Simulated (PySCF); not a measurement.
BCl3H3N, neutral, multiplicity 1.

```xyz
8

B      0.0000     0.0000    -0.0985
Cl    -1.5313    -0.8841     0.3670
Cl     0.0000     1.7682     0.3670
Cl     1.5313    -0.8841     0.3670
N      0.0000     0.0000    -1.7179
H      0.8329     0.4809    -2.0673
H     -0.8329     0.4809    -2.0673
H      0.0000    -0.9617    -2.0673
```

Coordinates come from a PBE0-D3(BJ)/def2-SVP optimisation. The structure was generated by enumeration; whether it is a known compound was not checked.

The numbers are results of PBE0/pcSseg-1 in PySCF, not measurements. Non-relativistic, no solvent.

Computed absolute GIAO shielding of each atom: isotropic value and principal components (ppm):
```csv
atom,σ(iso),σ11,σ22,σ33,span
B1,96.1,79.9,104.3,104.3,24.4
Cl2,838.6,749.8,783.4,982.5,232.7
Cl3,838.6,749.8,783.4,982.5,232.7
Cl4,838.6,749.8,783.4,982.5,232.7
N5,179.2,164.4,164.4,208.9,44.6
H6,28.2,23.5,25.0,36.0,12.5
H7,28.2,23.5,25.0,36.0,12.5
H8,28.2,23.5,25.0,36.0,12.5
```
